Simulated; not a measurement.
Correlation energies from several functionals, in hartree. Species: Zr4+ [Kr]; Am [Rn] 5f7 7s2; Bi3+ [Hg]; Zr39+ 1s1; No [Rn] 5f14 7s2. Method: non-relativistic Kohn-Sham, PBE, spin-polarised, spherical densities, point nucleus; computed with a radial shooting solver on a logarithmic mesh with Libxc functionals. Every spin shell is full or empty, so the densities are truly spherical. Functionals are evaluated on that one density, not self-consistently.

| functional | Zr4+ | Am | Bi3+ | Zr39+ | No |
|---|---|---|---|---|---|
| PW92 | -3.4742 | -10.017 | -8.5235 | -0.069794 | -10.973 |
| VWN5 | -3.4898 | -10.056 | -8.5580 | -0.069707 | -11.016 |
| Wigner | -1.9385 | -5.0428 | -4.3536 | 0 | -5.5276 |
| Chachiyo | -3.4277 | -9.9052 | -8.4332 | -0.069577 | -10.863 |
| PBE | -1.8551 | -5.9723 | -5.0126 | -0.0060201 | -6.6148 |
| PBEsol | -2.1174 | -6.6658 | -5.6067 | -0.0086255 | -7.3622 |
| LYP | -1.8258 | -5.1573 | -4.4178 | 0 | -5.6506 |
| P86 | -2.1141 | -6.7025 | -5.6298 | -0.050984 | -7.4052 |
| AM05 | -3.2179 | -9.4709 | -8.0394 | -0.060815 | -10.394 |
| OP (B88) | -1.7764 | -5.0639 | -4.3378 | 0 | -5.5653 |
| revTPSS | -1.8825 | -6.0185 | -5.0505 | 0 | -6.6612 |
| SCAN | -1.8430 | -6.0411 | -5.0389 | 0 | -6.6891 |
| r2SCAN | -1.8595 | -6.0531 | -5.0548 | 0 | -6.6953 |
| B95 | -2.2742 | -7.4560 | -6.2499 | 0 | -8.2706 |
| Tao-Mo | -1.7780 | -5.8558 | -4.9044 | 0 | -6.4960 |

Time and hardware: 5 timed runs behind this needed 0.09 to 0.52 s of wall time each (median 0.42 s), on one thread (processor not recorded).
